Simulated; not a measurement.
Isoelectronic series with 48 electrons, all held in the configuration [Kr] 4d10 4f2, which need not be the ground one along the series. All-electron calculation, scalar-relativistic Kohn-Sham, r2SCAN, spin-unpolarised, spherical densities, finite nucleus; meta-GGA in the generalised Kohn-Sham scheme; Fermi nuclear charge, rms radius of each element as measured or else 0.836 A^(1/3) + 0.57 fm. Program: a radial shooting solver on a logarithmic mesh with Libxc functionals. Total energies (hartree) and orbital eigenvalues (hartree):

[
 {"ion": "Re27+", "E (hartree)": "-16356.2184", "4f": "-31.59203", "4d": "-39.64427", "4p": "-47.15702"},
 {"ion": "Ir29+", "E (hartree)": "-17420.2856", "4f": "-35.97587", "4d": "-44.49509", "4p": "-52.53184"},
 {"ion": "Au31+", "E (hartree)": "-18524.6130", "4f": "-40.61570", "4d": "-49.60723", "4p": "-58.19150"},
 {"ion": "Tl33+", "E (hartree)": "-19670.0849", "4f": "-45.51068", "4d": "-54.98082", "4p": "-64.13787"},
 {"ion": "Bi35+", "E (hartree)": "-20857.6537", "4f": "-50.66016", "4d": "-60.61612", "4p": "-70.37297"},
 {"ion": "At37+", "E (hartree)": "-22088.4214", "4f": "-56.06359", "4d": "-66.51348", "4p": "-76.89905"},
 {"ion": "Fr39+", "E (hartree)": "-23363.0931", "4f": "-61.72063", "4d": "-72.67345", "4p": "-83.71860"},
 {"ion": "Ac41+", "E (hartree)": "-24683.6965", "4f": "-67.63087", "4d": "-79.09642", "4p": "-90.83406"},
 {"ion": "Pa43+", "E (hartree)": "-26050.9307", "4f": "-73.79415", "4d": "-85.78312", "4p": "-98.24828"},
 {"ion": "Np45+", "E (hartree)": "-27466.2989", "4f": "-80.21029", "4d": "-92.73421", "4p": "-105.9642"},
 {"ion": "Am47+", "E (hartree)": "-28930.7058", "4f": "-86.87926", "4d": "-99.95051", "4p": "-113.9849"},
 {"ion": "Bk49+", "E (hartree)": "-30447.9819", "4f": "-93.80074", "4d": "-107.4325", "4p": "-122.3132"},
 {"ion": "Es51+", "E (hartree)": "-32017.7808", "4f": "-100.9750", "4d": "-115.1813", "4p": "-130.9530"},
 {"ion": "Md53+", "E (hartree)": "-33642.7650", "4f": "-108.4019", "4d": "-123.1978", "4p": "-139.9076"}
]

Run times: 14 timed runs behind this took 0.13 to 0.14 s of wall time each (median 0.13 s), on one thread (processor not recorded).
